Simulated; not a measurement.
Numerical settings for neutral radium, [Rn] 7s2. Method: scalar-relativistic Kohn-Sham, BLYP, spin-polarised, spherical densities, finite nucleus; Fermi nuclear charge, rms radius 5.7211 fm; computed with a radial shooting solver on a logarithmic mesh with Libxc functionals. The defaults (mesh step 0.008 in ln r, mesh end at 40 bohr or more with all orbitals vanishing there, Anderson mixing 0.5 over 9 steps, residual threshold near 1e-9 with the energy settled to 1e-9 hartree or 1e-11 of itself, here a cap of 74 iterations) give E = -24964.127 hartree and 7s at -3.134 eV in 14 iterations. Run on one thread of a shared host, so times are rough (Arm Neoverse N1): 0.41 s of CPU time, 0.41 s wall, 14 iterations on 2440 mesh points. Changes against that run (0 stands for a change within the tolerance of the run):

| setting | iterations | converged | E (mhartree) | e(7s) (meV) | CPU (s) |
|---|---|---|---|---|---|
| mesh step in ln r 0.08 | 2 | no | diverged | - | 0.03 |
| mesh step in ln r 0.12 | 4 | no | diverged | - | 0.02 |
| mesh step in ln r 0.02 | 14 | yes | +0.00156 | 0 | 0.18 |
| mesh end (bohr) 8 | 15 | yes | +33.6 | +1.01e+03 | 0.39 |
| mesh end (bohr) 400 | 14 | yes | 0 | 0 | 0.41 |
| residual threshold 0.001 | 10 | yes | 0 | -0.0201 | 0.33 |
| residual threshold 1e-16 | 74 | no | 0 | 0 | 0.98 |
| mixing 0.2 | 18 | yes | 0 | 0 | 0.51 |
| linear mixing, mixing 1 | 74 | no | +1.26e+06 | +3.14e+03 | 5.4 |
| linear mixing, mixing 0.8 | 57 | yes | 0 | 0 | 1.3 |
| mixing history 20 | 18 | yes | 0 | 0 | 0.48 |
| iteration cap 2 | 2 | no | -265 | -1.87e+03 | 0.09 |

Settings that end as converged yet miss the energy by more than 1 mhartree: mesh end (bohr) 8 (+0.0336 hartree). A mesh that ends early acts as a hard wall.
